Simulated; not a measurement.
A set of 12 reactions (ligand exchange), with CCSD(T)/CBS values in kJ/mol:

| reaction | ΔE |
| --- | --- |
| `C[B]([GeH3])[AlH][F]` + HBr → `[F][AlH][Br]` + `C[BH][GeH3]` | -190.1 |
| `F[SiH2][SiH](F)F` + H₂S → `F[SiH2][SiH](F)S` + H–F | 72.6 |
| `[CH3][GeH2][Se]C` + `C#CO` → `C#C[O][GeH2][CH3]` + `C[SeH]` | 10.6 |
| `CB/C=C/[SiH3]` + HI → `CBI` + `C=C[SiH3]` | -62.2 |
| `OCBCl` + `N=C=O` → `O=C=NBCl` + CH₃OH | -98.3 |
| `BOB[SiH2][AlH2]` + `O=C[TeH]` → `O=C[Te][SiH2][AlH2]` + `BOB` | -102.5 |
| `C[CH](C)[Ga]([OH])[SH]` + H–F → `[OH][Ga]([F])[SH]` + `CCC` | -91.2 |
| `CN[SiH2]O` + `O[SiH](O)O` → `O[SiH2]O[SiH](O)O` + CH₃NH₂ | -65.1 |
| `OB([SiH3])CF` + `O[SiH3]` → `OB([SiH3])O[SiH3]` + `CF` | -138.2 |
| `C[O][GeH]([OH])[O]C` + HCl → `C[O][GeH]([Cl])[O]C` + H₂O | -40.1 |
| `[CH3][GeH2][Se]C` + CH₃SH → `C[S][GeH2][CH3]` + `C[SeH]` | 13.4 |
| `[NH2][Ge][F]` + NH₃ → `[NH2][Ge][NH2]` + H–F | 60.8 |

Isolated molecules relaxed with PBE0-D4/def2-TZVP; ΔE leaves out vibrations. CBS: MP2 limit from def2 TZ/QZ plus the TZ coupled-cluster correction, frozen cores. This one scheme is used for every species. Functionals use def2-TZVPP. B3LYP here is the variant with VWN-RPA as its local correlation; programs differ in this. def2 core potentials past Kr. For Br, Ga, Ge, I, Se, Te outer-core shells are correlated without core-valence functions, which leaves a few kJ/mol of doubt a bond. Scalar relativity is left out up to krypton. Each species was taken in one conformer, which may not be the lowest. Close contacts that the SMILES don't draw, and that count in the energies: Al···Te 2.86 Å in `O=C[Te][SiH2][AlH2]`.

Task: Give the mean, mean absolute and largest difference (level minus CCSD(T)/CBS, kJ/mol) for: PBE-D4, ωB97M-V, B2PLYP, PBE, r2SCAN, B3LYP, HF/def2-TZVPP, MP2/def2-TZVPP, CCSD/def2-TZVPP, CCSD(T)/def2-TZVPP, HF/def2-QZVPP, MP2/def2-QZVPP, SCS-MP2/def2-QZVPP, CCSD/CBS(def2). (Estimate.)

Result: Computed: 
```json
{"level": "PBE-D4", "mean": "4.5", "mean absolute": "8.3", "largest": "22.1"}
{"level": "ωB97M-V", "mean": "1.0", "mean absolute": "4.4", "largest": "-14.4"}
{"level": "B2PLYP", "mean": "0.1", "mean absolute": "7.3", "largest": "-23.8"}
{"level": "PBE", "mean": "4.9", "mean absolute": "9.1", "largest": "28.6"}
{"level": "r2SCAN", "mean": "0.6", "mean absolute": "5.3", "largest": "-21.0"}
{"level": "B3LYP", "mean": "2.5", "mean absolute": "10.0", "largest": "33.0"}
{"level": "HF/def2-TZVPP", "mean": "-4.2", "mean absolute": "16.4", "largest": "-50.5"}
{"level": "MP2/def2-TZVPP", "mean": "-3.3", "mean absolute": "3.8", "largest": "-10.7"}
{"level": "CCSD/def2-TZVPP", "mean": "0.7", "mean absolute": "5.1", "largest": "-14.7"}
{"level": "CCSD(T)/def2-TZVPP", "mean": "0.6", "mean absolute": "3.7", "largest": "-9.6"}
{"level": "HF/def2-QZVPP", "mean": "-4.4", "mean absolute": "17.3", "largest": "-52.8"}
{"level": "MP2/def2-QZVPP", "mean": "-3.6", "mean absolute": "4.0", "largest": "-15.1"}
{"level": "SCS-MP2/def2-QZVPP", "mean": "-2.8", "mean absolute": "4.6", "largest": "-12.1"}
{"level": "CCSD/CBS(def2)", "mean": "0.1", "mean absolute": "2.0", "largest": "-5.1"}
```

The largest T1 diagnostic in the set is 0.018, for `N=C=O` (customary mark 0.02).

CCSD(T)/CBS is a level of theory with its own doubt, and the functionals carry their triple-zeta basis error, so these figures describe this set and don't rank the functionals.

Wall times of runs on species here (2 to 15 atoms): PBE-D4/def2-TZVPP single point (44 runs), 0.2 to 16 s each on 2 to 4 threads, plus one NVIDIA H100 GPU for 4 of the runs; B97M-V/def2-TZVPP single point (35 runs), 0.45 to 19 s each on 2 to 4 threads; wB97M-V/def2-TZVPP single point (44 runs), 0.55 to 26 s each on 2 to 4 threads, plus one NVIDIA H100 GPU for 4 of the runs; MP2/def2-QZVPP single point (30 runs), 2.8 to 63 s each on 2 to 4 threads, plus one NVIDIA H100 GPU for 5 of the runs; PBE0-D4/def2-TZVP relaxation (44 runs), 0.6 s to 4.3 min each on 2 to 4 threads, plus one NVIDIA H100 GPU for 4 of the runs; PBE0-D4/def2-TZVP vibrational analysis (35 runs), 0.8 s to 7.1 min each on 2 to 4 threads. They ran on various AMD EPYC, Arm Neoverse and Intel Xeon processors (where recorded). Some hosts and some GPUs were shared with other jobs. The program was a development build.
